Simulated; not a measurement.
Results at the PBE0-D4/def2-TZVP geometry: LUMO energy (PBE0/def2-TZVPP) -1.89 eV; LUMO energy (PBE/def2-TZVPP) -2.87 eV; HOMO energy (ωB97M-V/def2-TZVPP) -10.02 eV.

Each molecule was computed in one conformer, which needn't be the lowest.

**Question.** Which molecule gave them?
A. `BB[SiH2]O`
B. `O=C[Se]C(=O)S`
C. `OC(Cl)Br`
D. `BCN[SiH2]C`

**Answer.** B. The others give `OC(Cl)Br`: -0.88, -1.88, -10.50; `BCN[SiH2]C`: -1.41, -2.44, -9.04; `BB[SiH2]O`: -0.71, -1.62, -9.46.

Wall-clock times of runs on species here: PBE0-D4/def2-TZVP vibrational analysis (3 runs), 1.7 to 3.6 min each. They ran on 2 to 4 threads of Arm Neoverse V2 (where recorded). Some shared hosts; development build.
